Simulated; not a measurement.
**Nudged elastic band run: C₃H₆Si**

input.yaml

```yaml
crystal:
  periodic: [false, false, false]
  atoms:
    - { symbol: C, position_ang: [-0.818796, 0.833211, -1.082518] }
    - { symbol: C, position_ang: [-0.111451, -0.002805, -0.073212] }
    - { symbol: C, position_ang: [-0.283756, -1.173172, 0.554278] }
    - { symbol: Si, position_ang: [1.263068, -0.369556, 1.088018] }
    - { symbol: H, position_ang: [-0.178642, 0.999505, -1.965033] }
    - { symbol: H, position_ang: [-1.761682, 0.368831, -1.416463] }
    - { symbol: H, position_ang: [-1.045911, 1.830414, -0.669966] }
    - { symbol: H, position_ang: [-1.039623, -1.964751, 0.547168] }
    - { symbol: H, position_ang: [1.381127, 0.310361, 2.407929] }
    - { symbol: H, position_ang: [2.595666, -0.83204, 0.609787] }
basis:
  gaussian: { orbitals: def2-SVP }
hamiltonian:
  xc: b3lyp
neb:
  order_check: false
  images: 7
  f_tol: 0.05
  max_iterations: 60
  final_atoms:
    - { symbol: C, position_ang: [-0.80328191, 0.81119749, -1.11046389] }
    - { symbol: C, position_ang: [-0.11777202, 0.00635132, -0.06151669] }
    - { symbol: C, position_ang: [-0.39902288, -1.01380626, 0.75910817] }
    - { symbol: Si, position_ang: [1.31591711, -0.4415653, 0.99484584] }
    - { symbol: H, position_ang: [-0.86070908, 1.87019563, -0.8072469] }
    - { symbol: H, position_ang: [-0.23445074, 0.78762253, -2.0547295] }
    - { symbol: H, position_ang: [-1.82621473, 0.44882636, -1.30678499] }
    - { symbol: H, position_ang: [-1.26982409, -1.64664163, 0.95645714] }
    - { symbol: H, position_ang: [1.71660389, 0.38133771, 2.16975996] }
    - { symbol: H, position_ang: [2.47875443, -1.20351985, 0.46055885] }
  initial_path:
    images:
      - { positions_ang: [[-0.818796, 0.833211, -1.082518], [-0.111451, -0.002805, -0.073212], [-0.283756, -1.173172, 0.554278], [1.263068, -0.369556, 1.088018], [-0.178642, 0.999505, -1.965033], [-1.761682, 0.368831, -1.416463], [-1.045911, 1.830414, -0.669966], [-1.039623, -1.964751, 0.547168], [1.381127, 0.310361, 2.407929], [2.595666, -0.83204, 0.609787]] }
      - { positions_ang: [[-0.82159473, 0.83866102, -1.07523711], [-0.10787882, -0.00251334, -0.07781681], [-0.24376797, -1.19837453, 0.49790006], [1.24974871, -0.35644695, 1.11620613], [-0.53705001, 0.81879516, -1.86034372], [-1.64833226, 0.69706875, -1.19408145], [-0.82578298, 1.68841291, -0.95578318], [-0.95560001, -2.01211239, 0.43858313], [1.29181916, 0.26838625, 2.44843586], [2.59843891, -0.74187889, 0.66212507]] }
      - { positions_ang: [[-0.82439347, 0.84411104, -1.06795623], [-0.10430664, -0.00222167, -0.08242161], [-0.20377993, -1.22357706, 0.44152213], [1.23642941, -0.3433379, 1.14439427], [-0.89545803, 0.63808532, -1.75565443], [-1.53498251, 1.0253065, -0.97169991], [-0.60565496, 1.54641182, -1.24160035], [-0.87157701, -2.05947377, 0.32999826], [1.20251133, 0.22641151, 2.48894273], [2.60121182, -0.65171777, 0.71446315]] }
      - { positions_ang: [[-0.8271922, 0.84956106, -1.06067534], [-0.10073446, -0.00193001, -0.08702642], [-0.1637919, -1.24877959, 0.38514419], [1.22311012, -0.33022885, 1.1725824], [-1.25386604, 0.45737548, -1.65096515], [-1.42163277, 1.35354425, -0.74931836], [-0.38552694, 1.40441072, -1.52741753], [-0.78755402, -2.10683516, 0.22141338], [1.11320349, 0.18443676, 2.52944959], [2.60398473, -0.56155666, 0.76680122]] }
      - { positions_ang: [[-0.82999094, 0.85501108, -1.05339445], [-0.09716228, -0.00163834, -0.09163122], [-0.12380387, -1.27398213, 0.32876626], [1.20979082, -0.31711981, 1.20077054], [-1.61227406, 0.27666563, -1.54627586], [-1.30828302, 1.681782, -0.52693681], [-0.16539892, 1.26240963, -1.8132347], [-0.70353103, -2.15419654, 0.11282851], [1.02389565, 0.14246201, 2.56995645], [2.60675764, -0.47139555, 0.81913929]] }
      - { positions_ang: [[-0.82331368, 0.84405768, -1.06766181], [-0.10231472, 0.00035907, -0.08410259], [-0.19260862, -1.20893816, 0.43635174], [1.2363224, -0.34823118, 1.14928936], [-1.42438281, 0.67504813, -1.36151862], [-1.03982495, 1.45824213, -0.90888498], [-0.58060287, 1.05901381, -1.68662227], [-0.84510429, -2.02730781, 0.32373567], [1.19707271, 0.20218094, 2.46990733], [2.57475684, -0.65442662, 0.72949418]] }
      - { positions_ang: [[-0.81663642, 0.83310429, -1.08192917], [-0.10746715, 0.00235649, -0.07657396], [-0.26141337, -1.14389419, 0.54393721], [1.26285397, -0.37934255, 1.09780819], [-1.23649157, 1.07343063, -1.17676138], [-0.77136688, 1.23470226, -1.29083315], [-0.99580682, 0.855618, -1.56000985], [-0.98667756, -1.90041908, 0.53464283], [1.37024977, 0.26189986, 2.36985821], [2.54275604, -0.8374577, 0.63984907]] }
      - { positions_ang: [[-0.80995916, 0.82215089, -1.09619653], [-0.11261959, 0.0043539, -0.06904533], [-0.33021813, -1.07885022, 0.65152269], [1.28938554, -0.41045393, 1.04632702], [-1.04860032, 1.47181313, -0.99200414], [-0.50290881, 1.0111624, -1.67278132], [-1.41101078, 0.65222218, -1.43339742], [-1.12825082, -1.77353036, 0.74554998], [1.54342683, 0.32161878, 2.26980909], [2.51075524, -1.02048877, 0.55020396]] }
      - { positions_ang: [[-0.80328191, 0.81119749, -1.11046389], [-0.11777202, 0.00635132, -0.06151669], [-0.39902288, -1.01380626, 0.75910817], [1.31591711, -0.4415653, 0.99484584], [-0.86070908, 1.87019563, -0.8072469], [-0.23445074, 0.78762253, -2.0547295], [-1.82621473, 0.44882636, -1.30678499], [-1.26982409, -1.64664163, 0.95645714], [1.71660389, 0.38133771, 2.16975996], [2.47875443, -1.20351985, 0.46055885]] }
```

Run as:

```bash
$ dft run input.yaml --threads 1 --pin off --max-ram 2048MiB --backend cpu --events-out ev --progress --plain --runs-dir out
```

Output, in part (warnings, iteration lines, the closing report on the highest movable image, with atoms numbered from 0):

```
NEB end point (image 0): max|allowed force component| = 4.491e-3 eV/Å (the criterion of neb.relax_end_points is 1.000e-2)
NEB end point (image 8): max|allowed force component| = 1.278e-2 eV/Å (the criterion of neb.relax_end_points is 1.000e-2)
NEB iter   1: max|band force component| = 2.554e2 eV/Å  barrier→ = 94.3879 eV  barrier← = 94.3876 eV  Δτ_max = 0.1993 Å  (227 SCF iters)
NEB iter   2: max|band force component| = 7.481e1 eV/Å  barrier→ = 29.6609 eV  barrier← = 29.6606 eV  Δτ_max = 0.1425 Å  (218 SCF iters)
NEB iter   3: max|band force component| = 3.728e1 eV/Å  barrier→ = 17.8750 eV  barrier← = 17.8748 eV  Δτ_max = 0.1766 Å  (190 SCF iters)
NEB iter   4: max|band force component| = 1.663e1 eV/Å  barrier→ = 8.0989 eV  barrier← = 8.0986 eV  Δτ_max = 0.1732 Å  (192 SCF iters)
NEB iter   5: max|band force component| = 7.501e0 eV/Å  barrier→ = 3.7849 eV  barrier← = 3.7846 eV  Δτ_max = 0.2000 Å  (189 SCF iters)
NEB iter   6: max|band force component| = 3.420e0 eV/Å  barrier→ = 1.0706 eV  barrier← = 1.0703 eV  Δτ_max = 0.1937 Å  (176 SCF iters)
NEB iter   7: max|band force component| = 8.130e0 eV/Å  barrier→ = 2.5996 eV  barrier← = 2.5993 eV  Δτ_max = 0.1046 Å  (191 SCF iters)
NEB iter   8: max|band force component| = 6.917e0 eV/Å  barrier→ = 1.8187 eV  barrier← = 1.8184 eV  Δτ_max = 0.2000 Å  (184 SCF iters)
NEB iter   9: max|band force component| = 3.794e0 eV/Å  barrier→ = 0.3749 eV  barrier← = 0.3747 eV  Δτ_max = 0.1354 Å  (181 SCF iters)
NEB iter  10: max|band force component| = 8.816e-1 eV/Å  barrier→ = 0.0960 eV  barrier← = 0.0957 eV  Δτ_max = 0.0561 Å  (180 SCF iters)
NEB iter  11: max|band force component| = 2.108e-1 eV/Å  barrier→ = 0.0518 eV  barrier← = 0.0515 eV  CI = image 6  Δτ_max = 0.0282 Å  (158 SCF iters)
NEB iter  12: max|band force component| = 1.634e-1 eV/Å  barrier→ = 0.0448 eV  barrier← = 0.0445 eV  CI = image 6  Δτ_max = 0.0120 Å  (160 SCF iters)
NEB iter  13: max|band force component| = 6.086e-2 eV/Å  barrier→ = 0.0439 eV  barrier← = 0.0436 eV  CI = image 6  Δτ_max = 0.0111 Å  (145 SCF iters)
NEB iter  14: max|band force component| = 1.803e-2 eV/Å  barrier→ = 0.0436 eV  barrier← = 0.0433 eV  CI = image 6  Δτ_max = 0.0000 Å  (341 SCF iters)
Total energy: -11080.25295928 eV, -407.1917857885 hartree
Atom 0 at    -0.804233     0.853812    -1.082344 Å, force    -0.007302    -0.003675     0.003806 eV/Å
Atom 1 at    -0.097605     0.009469    -0.071904 Å, force    -0.004549     0.008521    -0.014469 eV/Å
Atom 2 at    -0.282686    -1.168938     0.538725 Å, force     0.011741    -0.003478     0.018033 eV/Å
Atom 3 at     1.262310    -0.379863     1.097530 Å, force    -0.004578    -0.002493    -0.001697 eV/Å
Atom 4 at    -1.815460     1.117079    -0.726650 Å, force     0.009038    -0.000167    -0.008506 eV/Å
Atom 5 at    -0.264652     1.787125    -1.299420 Å, force    -0.007118    -0.008721    -0.001361 eV/Å
Atom 6 at    -0.928436     0.300535    -2.029341 Å, force    -0.000647     0.010436     0.007082 eV/Å
Atom 7 at    -1.038254    -1.960825     0.521019 Å, force    -0.002214     0.003305    -0.008105 eV/Å
Atom 8 at     1.371755     0.283057     2.426641 Å, force     0.000944     0.000153     0.003841 eV/Å
Atom 9 at     2.597262    -0.841453     0.625730 Å, force     0.004684    -0.003880     0.001375 eV/Å
Dipole moment:    -0.129948     0.062554    -0.127406 e Å
```

The run converged. The profile has 2 maxima (images 2, 6) with wells between them (image 4): this band takes more than one step, which may be the mechanism or a detour left from its start path. A vibrational analysis at the climbing image gives one clearly imaginary mode, 127i cm⁻¹: a first-order saddle point.

Final band (atoms are numbered from 1 in the order of the input):

```
image  path coordinate (Å)  energy (eV)  dihedral H6–C1–C2–C3 (°)
    0                 0.00        0.000                         0
    1                 0.82        0.022                        30
    2                 1.64        0.044                        59
    3                 2.47        0.021                        90
    4                 3.29        0.000                       121
    5                 4.11        0.022                       152
    6                 4.93        0.044                      -180
    7                 5.72        0.023                      -153
    8                 6.50        0.000                      -125
```

Time of the run: 3.1 min on 1 CPU thread of a shared host.
